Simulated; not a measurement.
Reactions of CH$_{5}$ClGeO$_{2}$ (`[CH3][Ge]([OH])([OH])[Cl]`).

Gas-phase electronic energies from the program, PBE0-D4/def2-TZVP geometries. CCSD(T)/CBS adds triple-zeta CCSD(T) − MP2 to the extrapolated MP2 energy (def2 sets, frozen cores). This one scheme is used for every species. DFT in def2-TZVPP. No spin–orbit coupling; open shells (•) take unrestricted orbitals. For Ge outer-core shells are correlated without core-valence functions, which leaves a few kJ/mol of doubt a bond. Scalar relativity is left out up to krypton. One conformer a species, not always the lowest.

```tsv
reaction	ωB97M-V (kJ/mol)	HF/CBS(def2) (kJ/mol)	ωB97X-V (kJ/mol)
`[CH3][Ge]([OH])([OH])[Cl]` → `[CH3]`• + `[OH][Ge]([OH])[Cl]`•	363	264	371
`[CH3][Ge]([OH])([OH])[Cl]` + `[AlH2][SiH2][SiH3]` → `[CH3][Ge]([OH])([OH])[SiH3]` + `[AlH2][SiH2]Cl`	5	7	8
`[CH3][Ge]([OH])([OH])[Cl]` → `CCl` + `[OH][Ge][OH]`	192	199	205
`[CH3][Ge]([OH])([OH])[Cl]` → `[CH2]` (triplet) + `[OH][GeH]([OH])[Cl]`	488	333	495
`[CH3][Ge]([OH])([OH])[Cl]` + H–F → `[CH3][Ge]([OH])([OH])[F]` + HCl	3	-7	1
`[CH3][Ge]([OH])([OH])[Cl]` → `C[O][GeH]([OH])[Cl]`	105	92	101
`[CH3][Ge]([OH])([OH])[Cl]` + SiH₄ → `[CH3][Ge]([OH])([OH])[SiH3]` + HCl	87	109	87
`[CH3][Ge]([OH])([OH])[Cl]` + H₂S → `[OH][Ge]([OH])([SH])[Cl]` + CH₄	-43	-42	-43
`[CH3][Ge]([OH])([OH])[Cl]` + CH₃OH → `C[O][Ge]([CH3])([OH])[OH]` + HCl	42	44	40
`[CH3][Ge]([OH])([OH])[Cl]` → CH₃OH + `[OH][Ge][Cl]`	175	174	189
```

Task: Give the CCSD(T)/CBS values in the same order. (Best estimate.)

Result: Computed: 378, 5, 201, 488, 7, 109, 82, -41, 38, 187 kJ/mol.

Largest T1 diagnostic: 0.015, for `[OH][Ge][OH]`.

Wall times of runs on species here (2 to 14 atoms): PBE0-D4/def2-TZVPP single point (21 runs), 0.15 to 5.5 s each on 2 to 4 threads, plus one NVIDIA H100 GPU for 2 of the runs; PBE0-D4/def2-TZVP vibrational analysis (18 runs), 1.2 s to 3.1 min each on 2 to 4 threads. They ran on various AMD EPYC, Arm Neoverse and Intel Xeon processors (where recorded). Some hosts and some GPUs were shared, and the program was a development build.
